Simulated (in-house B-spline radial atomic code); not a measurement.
# RPA and G0W0 on r2SCAN: Ra⁸⁺

Configuration [Xe] 4f14 5d10 6s2, mean-field start r2SCAN. Computed with an all-electron radial atomic-structure program (B-spline basis): all electrons, scalar-relativistic (spin-free one-electron X2C), finite nucleus, each spin shell either full or empty, empty states to l = 9 with an (l + 1/2)⁻⁴ tail; G0W0 by contour deformation at full frequency.

Without the two-electron picture change, the correlation of inner shells comes somewhat too large for so heavy an element.

Command:
```bash
python run_gw.py task.json out
```
Settings (radii: box in bohr, nucleus in fm):
```
Z                        88
electrons                80
configuration            [Xe] 4f14 5d10 6s2
hamiltonian              x2c
method                   r2scan
lmax                     9
rms_radius               5.7211
spin_polarised           False
box_radius               7.7
intervals                65
ion_configuration        [Xe] 4f14 5d10 6s1
```

Run time, properties included: 20 s on 1 thread of Arm Neoverse N1, on a shared host.

Energies (hartree):

```
                                     term         value
                         mean-field total  -24967.18933
Hartree-Fock functional on these orbitals  -24960.63644
                      direct second order       -8.2565
                    second-order exchange        2.0343
                         SOSEX correction        1.9299
```

Q: What is the RPA correlation energy, and what remains with SOSEX?

A: RPA gives -7.3579 hartree (-2.5 eV per electron); RPA + SOSEX gives -5.428, and the second-order doubles -6.2222 hartree (no singles). RPA lacks exchange-type terms and so overcorrelates at short range.

Quasi-particle levels (eV):

```
level  occupied  mean field  Σx - vxc     Σc  QP weight    G0W0
   6s       yes     -120.66     -4.09      ?          ?       ?
   6p        no      -96.66      6.55  -1.88      0.975  -92.00
```

G0W0 = mean field + (Σx - vxc) + Σc, with Σc (partial-wave tail included) taken at the quasi-particle energy. Only the outer levels were computed. Levels of low weight are left out.

Q: Where does G0W0 put 6s?

A: At -127.67 eV, with Σc = -2.92 eV and a quasi-particle weight of 0.974. The tabulated removal energy is 124 ± 2.2 eV (NIST, tabulated theory); the calculation leaves out spin-orbit coupling, Breit and QED terms, and what these don't explain is the method's own error.

Q: What does it cost to remove one electron (to [Xe] 4f14 5d10 6s1) by differences of total energies, each species on its own start (correlation terms add to the Hartree-Fock functional)?

A: r2SCAN 126.90 eV, Hartree-Fock functional 124.38 eV, + RPA 127.49 eV, + RPA + SOSEX 126.85 eV, + second order 128.47 eV. Tabulated: 124 ± 2.2 eV (NIST, tabulated theory); the calculation leaves out spin-orbit coupling, Breit and QED terms, and what these don't explain is the method's own error.
